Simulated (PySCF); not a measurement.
Calculation: PBE-D3(BJ)/def2-TZVP // B3LYP-D3(BJ)/def2-TZVP (PySCF 2.14.0).

```python
import json, numpy as np
from pyscf import gto, dft
from fastk import lowrank_exchange
atoms = """
C     -1.309609    -0.111734    -0.325165
S     -0.376441     1.389710    -0.748610
S      1.330996     1.191230     0.369230
S      2.634390    -0.045342    -0.684200
H     -2.270311    -0.031259    -0.835277
H     -1.469786    -0.174698     0.748961
H     -0.786425    -0.995352    -0.686906
H      2.247177    -1.222558    -0.155443
"""
def scf(charge, spin, dm0=None):
    mol = gto.M(atom=atoms, basis='def2-tzvp', ecp={}, charge=charge, spin=spin, verbose=4, max_memory=5040)
    mf = dft.KS(mol, xc='pbe').density_fit(auxbasis="def2-universal-jkfit")
    mf.disp = 'd3bj'
    mf.grids.level = 3
    mf.conv_tol = 1e-8
    mf.max_cycle = 60
    mf.kernel(dm0)
    if not mf.converged:
        mf = mf.newton().run(mf.mo_coeff, mf.mo_occ).undo_soscf()
    return mf
mf = scf(0, 0)
lowrank_exchange(mf)  # same exchange matrices as the stock routine, built faster for response steps
e, occ = np.ravel(mf.mo_energy), np.ravel(mf.mo_occ)
ev = 27.211386245988
occupied, empty = np.sort(e[occ > 0]) * ev, np.sort(e[occ == 0]) * ev
print("highest occupied levels (eV):", np.round(occupied[-6:], 3))
print("lowest empty levels (eV):", np.round(empty[:6], 3))
res = dict(converged=bool(mf.converged), energy=mf.e_tot, dispersion=float(mf.get_dispersion()) if mf.do_disp() else 0.0, nlc=bool(mf.do_nlc()), nao=mf.mol.nao, cycles=mf.cycles,
           occupied=occupied[-8:].tolist(), empty=empty[:8].tolist(), dipole=mf.dip_moment().tolist(), s2=float(mf.spin_square()[0]),
           mulliken=mf.mulliken_pop(verbose=3)[1].tolist(), meta_lowdin=mf.mulliken_meta(verbose=3)[1].tolist())
mf.grids = dft.gen_grid.Grids(mf.mol).set(level=1).build()  # coarser grid for the response steps
for singlet, n in ((True, 6), (False, 3)):
    td = mf.TDA(); td.singlet = singlet; td.nstates = n; td.conv_tol = 1e-4; td.kernel(); td.analyze(verbose=3)
    res["singlets" if singlet else "triplets"] = dict(e=(td.e * ev).tolist(), converged=np.ravel(td.converged).tolist(), f=td.oscillator_strength().tolist() if singlet else None)
dm = mf.make_rdm1()
res["vertical"] = []
for charge, spin in [(1, 1)]:
    ion = scf(charge, spin, np.array([dm / 2, dm / 2]) if dm.ndim == 2 else dm.sum(0))
    res["vertical"].append(dict(charge=charge, spin=spin, energy=ion.e_tot, converged=bool(ion.converged), s2=float(ion.spin_square()[0]), homo=float(np.ravel(ion.mo_energy)[np.ravel(ion.mo_occ) > 0].max() * ev)))
json.dump(res, open("result.json", "w"))
```

Output (fastk is a local helper that only speeds up exchange builds; the second block of atomic charges is the meta-Löwdin one):

```
nuclear repulsion = 276.012522954617
number of shells = 66
number of NR pGTOs = 267
number of NR cGTOs = 166
basis = def2-tzvp
ecp = {}

******** <class 'pyscf.df.df_jk.DFRKS'> ********
method = DFRKS
initial guess = minao
damping factor = 0
level_shift factor = 0
DIIS = <class 'pyscf.scf.diis.CDIIS'>
diis_start_cycle = 1
diis_space = 8
diis_damp = 0
SCF conv_tol = 1e-08
SCF conv_tol_grad = None
SCF max_cycles = 60
direct_scf = False
XC library pyscf.dft.libxc version 7.1.2
    S. Lehtola, C. Steigemann, M. J. T. Oliveira, and M. A. L. Marques,  SoftwareX 7, 1–5 (2018)
XC functionals = pbe
    J. P. Perdew, K. Burke, and M. Ernzerhof,  Phys. Rev. Lett. 77, 3865 (1996)
    J. P. Perdew, K. Burke, and M. Ernzerhof,  Phys. Rev. Lett. 78, 1396 (1997)
    J. P. Perdew, K. Burke, and M. Ernzerhof,  Phys. Rev. Lett. 77, 3865 (1996)
    J. P. Perdew, K. Burke, and M. Ernzerhof,  Phys. Rev. Lett. 78, 1396 (1997)
radial grids:
    Treutler-Ahlrichs [JCP 102, 346 (1995); DOI:10.1063/1.469408] (M4) radial grids

becke partition: Becke, JCP 88, 2547 (1988); DOI:10.1063/1.454033
grids dens level: 3
symmetrized grids: False
small_rho_cutoff = 0
Initial guess from minao.
tot grids = 109992
Calc dispersion correction with DFTD3.
Parameters: xc=pbe, version=d3bj, atm=False
init E= -1234.82543834385
  HOMO = -0.258343348713528  LUMO = -0.11181375197625  gap/eV = 3.98727
cycle= 1 E= -1234.57232081027  delta_E= 0.253  |g|= 0.335  |ddm|= 2.32
  HOMO = -0.185636585025098  LUMO = -0.0567939433203399  gap/eV = 3.50599
cycle= 2 E= -1234.5429856286  delta_E= 0.0293  |g|= 0.458  |ddm|= 0.674
  HOMO = -0.209896449735839  LUMO = -0.0726708019680622  gap/eV = 3.73410
cycle= 3 E= -1234.59818763946  delta_E= -0.0552  |g|= 0.0883  |ddm|= 0.391
  HOMO = -0.21551390293637  LUMO = -0.0807035023847043  gap/eV = 3.66838
cycle= 4 E= -1234.59980625172  delta_E= -0.00162  |g|= 0.0493  |ddm|= 0.13
  HOMO = -0.214500062629027  LUMO = -0.0774428041899604  gap/eV = 3.72952
cycle= 5 E= -1234.60050798035  delta_E= -0.000702  |g|= 0.0132  |ddm|= 0.0575
  HOMO = -0.213978767685885  LUMO = -0.0775343163757398  gap/eV = 3.71284
cycle= 6 E= -1234.60055449929  delta_E= -4.65e-05  |g|= 0.00331  |ddm|= 0.0144
  HOMO = -0.214136814489536  LUMO = -0.0775541072717481  gap/eV = 3.71660
cycle= 7 E= -1234.60055712233  delta_E= -2.62e-06  |g|= 0.00125  |ddm|= 0.00407
  HOMO = -0.214073137739798  LUMO = -0.0775418666531387  gap/eV = 3.71521
cycle= 8 E= -1234.60055757273  delta_E= -4.5e-07  |g|= 0.000341  |ddm|= 0.0014
  HOMO = -0.214098394401763  LUMO = -0.0775458854899043  gap/eV = 3.71578
cycle= 9 E= -1234.60055760882  delta_E= -3.61e-08  |g|= 0.000102  |ddm|= 0.000486
  HOMO = -0.214095290387661  LUMO = -0.077547901766426  gap/eV = 3.71564
cycle= 10 E= -1234.6005576117  delta_E= -2.88e-09  |g|= 3.92e-05  |ddm|= 0.000135
  HOMO = -0.21409531862783  LUMO = -0.0775450535443483  gap/eV = 3.71572
Extra cycle  E= -1234.60055761066  delta_E= 1.04e-09  |g|= 6.93e-05  |ddm|= 0.000102
converged SCF energy = -1234.60055761066
highest occupied levels (eV): [-10.067  -8.825  -8.554  -6.458  -6.192  -5.826]
lowest empty levels (eV): [-2.11  -1.4   -0.55  -0.043  1.168  1.886]
Calc dispersion correction with DFTD3.
Parameters: xc=pbe, version=d3bj, atm=False
Dipole moment(X, Y, Z, Debye): -1.45551, -1.93586,  0.32197
 ** Mulliken atomic charges  **
charge of    0C =     -0.33835
charge of    1S =     -0.02321
charge of    2S =     -0.05693
charge of    3S =     -0.16097
charge of    4H =      0.13981
charge of    5H =      0.14617
charge of    6H =      0.13636
charge of    7H =      0.15712
 ** Mulliken atomic charges  **
charge of    0C =     -0.42514
charge of    1S =      0.05057
charge of    2S =     -0.02429
charge of    3S =     -0.11397
charge of    4H =      0.14474
charge of    5H =      0.13661
charge of    6H =      0.13292
charge of    7H =      0.09856
tot grids = 34016

******** <class 'pyscf.tdscf.rks.TDA'> for <class 'pyscf.df.df_jk.DFRKS'> ********
nstates = 6 singlet
deg_eia_thresh = 1.000e-03
wfnsym = None
conv_tol = 0.0001
eigh lindep = 1e-12
eigh level_shift = 0
eigh max_cycle = 100

Excitation energies (eV)
[4.16808392 4.49860493 4.64991958 4.74552748 5.12058409 5.35726541]

** Singlet excitation energies and oscillator strengths **
Excited State   1:      4.16808 eV    297.46 nm  f=0.0252
Excited State   2:      4.49860 eV    275.61 nm  f=0.0120
Excited State   3:      4.64992 eV    266.64 nm  f=0.0013
Excited State   4:      4.74553 eV    261.27 nm  f=0.0112
Excited State   5:      5.12058 eV    242.13 nm  f=0.0165
Excited State   6:      5.35727 eV    231.43 nm  f=0.0017

******** <class 'pyscf.tdscf.rks.TDA'> for <class 'pyscf.df.df_jk.DFRKS'> ********
nstates = 3 triplet
deg_eia_thresh = 1.000e-03
wfnsym = None
conv_tol = 0.0001
eigh lindep = 1e-12
eigh level_shift = 0
eigh max_cycle = 100

Excitation energies (eV)
[3.41109666 3.73029407 4.03696856]

** Triplet excitation energies and oscillator strengths **
Excited State   1:      3.41110 eV    363.47 nm  f=0.0000
Excited State   2:      3.73029 eV    332.37 nm  f=0.0000
Excited State   3:      4.03697 eV    307.12 nm  f=0.0000

nuclear repulsion = 276.012522954617
number of shells = 66
number of NR pGTOs = 267
number of NR cGTOs = 166
basis = def2-tzvp
ecp = {}

******** <class 'pyscf.df.df_jk.DFUKS'> ********
method = DFUKS
initial guess = minao
damping factor = 0
level_shift factor = 0
DIIS = <class 'pyscf.scf.diis.CDIIS'>
diis_start_cycle = 1
diis_space = 8
diis_damp = 0
SCF conv_tol = 1e-08
SCF conv_tol_grad = None
SCF max_cycles = 60
direct_scf = False
number electrons alpha = 29  beta = 28
XC library pyscf.dft.libxc version 7.1.2
    S. Lehtola, C. Steigemann, M. J. T. Oliveira, and M. A. L. Marques,  SoftwareX 7, 1–5 (2018)
XC functionals = pbe
    J. P. Perdew, K. Burke, and M. Ernzerhof,  Phys. Rev. Lett. 77, 3865 (1996)
    J. P. Perdew, K. Burke, and M. Ernzerhof,  Phys. Rev. Lett. 78, 1396 (1997)
    J. P. Perdew, K. Burke, and M. Ernzerhof,  Phys. Rev. Lett. 77, 3865 (1996)
    J. P. Perdew, K. Burke, and M. Ernzerhof,  Phys. Rev. Lett. 78, 1396 (1997)
radial grids:
    Treutler-Ahlrichs [JCP 102, 346 (1995); DOI:10.1063/1.469408] (M4) radial grids

becke partition: Becke, JCP 88, 2547 (1988); DOI:10.1063/1.454033
grids dens level: 3
symmetrized grids: False
small_rho_cutoff = 0
tot grids = 109992
Calc dispersion correction with DFTD3.
Parameters: xc=pbe, version=d3bj, atm=False
init E= -1234.60055761066
  alpha nocc = 29  HOMO = -0.214092144794206  LUMO = -0.0775497693393561
  beta  nocc = 28  HOMO = -0.227557230480568  LUMO = -0.214092144794205

WARN: HOMO -0.214092144794206 >= LUMO -0.214092144794205

cycle= 1 E= -1234.24355234623  delta_E= 0.357  |g|= 0.215  |ddm|= 0.632
  alpha nocc = 29  HOMO = -0.459038558769709  LUMO = -0.343351490215611
  beta  nocc = 28  HOMO = -0.47812385038921  LUMO = -0.45440285869936
  HOMO = -0.45903855877  LUMO = -0.454402858699  gap/eV = 0.12614
cycle= 2 E= -1233.96952311869  delta_E= 0.274  |g|= 0.631  |ddm|= 1.05
  alpha nocc = 29  HOMO = -0.464648209414371  LUMO = -0.316045230253735
  beta  nocc = 28  HOMO = -0.462329052536778  LUMO = -0.447404571130486
  HOMO = -0.462329052537  LUMO = -0.44740457113  gap/eV = 0.40612
cycle= 3 E= -1234.24838728318  delta_E= -0.279  |g|= 0.214  |ddm|= 0.961
  alpha nocc = 29  HOMO = -0.453256930316544  LUMO = -0.293257715303926
  beta  nocc = 28  HOMO = -0.442032106077527  LUMO = -0.434059605411997
  HOMO = -0.442032106078  LUMO = -0.434059605412  gap/eV = 0.21694
cycle= 4 E= -1234.27637268822  delta_E= -0.028  |g|= 0.0644  |ddm|= 0.412
  alpha nocc = 29  HOMO = -0.441629509999302  LUMO = -0.286299263899899
  beta  nocc = 28  HOMO = -0.436800976030021  LUMO = -0.426828386857626
  HOMO = -0.43680097603  LUMO = -0.426828386858  gap/eV = 0.27137
cycle= 5 E= -1234.26455575182  delta_E= 0.0118  |g|= 0.145  |ddm|= 0.412
  alpha nocc = 29  HOMO = -0.448549646913812  LUMO = -0.289203463533056
  beta  nocc = 28  HOMO = -0.438360296643118  LUMO = -0.427911543534345
  HOMO = -0.438360296643  LUMO = -0.427911543534  gap/eV = 0.28433
cycle= 6 E= -1234.27874459429  delta_E= -0.0142  |g|= 0.0334  |ddm|= 0.285
  alpha nocc = 29  HOMO = -0.446049155048405  LUMO = -0.287551876240734
  beta  nocc = 28  HOMO = -0.436768187755445  LUMO = -0.427201222691231
  HOMO = -0.436768187755  LUMO = -0.427201222691  gap/eV = 0.26033
cycle= 7 E= -1234.2796449006  delta_E= -0.0009  |g|= 0.00638  |ddm|= 0.058
  alpha nocc = 29  HOMO = -0.445609927383004  LUMO = -0.28763923683881
  beta  nocc = 28  HOMO = -0.436955640771679  LUMO = -0.427107206110543
  HOMO = -0.436955640772  LUMO = -0.427107206111  gap/eV = 0.26799
cycle= 8 E= -1234.27966282926  delta_E= -1.79e-05  |g|= 0.00361  |ddm|= 0.00717
  alpha nocc = 29  HOMO = -0.445652148938224  LUMO = -0.287766810454585
  beta  nocc = 28  HOMO = -0.437156611791697  LUMO = -0.427148182030581
  HOMO = -0.437156611792  LUMO = -0.427148182031  gap/eV = 0.27234
cycle= 9 E= -1234.27966950757  delta_E= -6.68e-06  |g|= 0.00148  |ddm|= 0.00728
  alpha nocc = 29  HOMO = -0.445648927113043  LUMO = -0.287828736502387
  beta  nocc = 28  HOMO = -0.437240419978103  LUMO = -0.42718970084661
  HOMO = -0.437240419978  LUMO = -0.427189700847  gap/eV = 0.27349
cycle= 10 E= -1234.27967077915  delta_E= -1.27e-06  |g|= 0.000702  |ddm|= 0.00218
  alpha nocc = 29  HOMO = -0.445555907081704  LUMO = -0.287788117691004
  beta  nocc = 28  HOMO = -0.437194010378068  LUMO = -0.427161793452787
  HOMO = -0.437194010378  LUMO = -0.427161793453  gap/eV = 0.27299
cycle= 11 E= -1234.27967113093  delta_E= -3.52e-07  |g|= 0.000238  |ddm|= 0.00128
  alpha nocc = 29  HOMO = -0.445565161087217  LUMO = -0.287782305363617
  beta  nocc = 28  HOMO = -0.437196052860008  LUMO = -0.427156989580349
  HOMO = -0.43719605286  LUMO = -0.42715698958  gap/eV = 0.27318
cycle= 12 E= -1234.27967116939  delta_E= -3.85e-08  |g|= 7.49e-05  |ddm|= 0.000505
  alpha nocc = 29  HOMO = -0.445561730995479  LUMO = -0.287782248135304
  beta  nocc = 28  HOMO = -0.437194866310857  LUMO = -0.427158288115586
  HOMO = -0.437194866311  LUMO = -0.427158288116  gap/eV = 0.27311
cycle= 13 E= -1234.27967117347  delta_E= -4.09e-09  |g|= 2.1e-05  |ddm|= 0.000122
  alpha nocc = 29  HOMO = -0.445566700049955  LUMO = -0.287781608898154
  beta  nocc = 28  HOMO = -0.437196990679546  LUMO = -0.427157121431354
  HOMO = -0.43719699068  LUMO = -0.427157121431  gap/eV = 0.27320
Extra cycle  E= -1234.27967116538  delta_E= 8.09e-09  |g|= 0.000102  |ddm|= 0.000269
converged SCF energy = -1234.27967116538  <S^2> = 0.75340655  2S+1 = 2.0034037
```

Cost: very roughly 110 core-seconds.
